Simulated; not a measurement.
The program was given this input:
Input:
```yaml
crystal:
  periodic: [false, false, false]
  atoms:
    - {symbol: Te, position_ang: [-0.00000000, -0.00000000, -0.54662571]}
    - {symbol: Cl, position_ang: [0.00000000, 0.00000000, 1.67203160]}
basis:
  gaussian:
    orbitals: def2-SVPD
hamiltonian:
  xc: blyp
total_charge: 1
```

The run treats TeCl⁺ as a closed-shell singlet. The triplet, expected to lie lower as in isovalent SO, was not tried.

Q: What does this run give for the number of basis functions, total energy?

A: 
```yaml
number_of_basis_functions: 62
total_energy: -727.667639 Ha
```
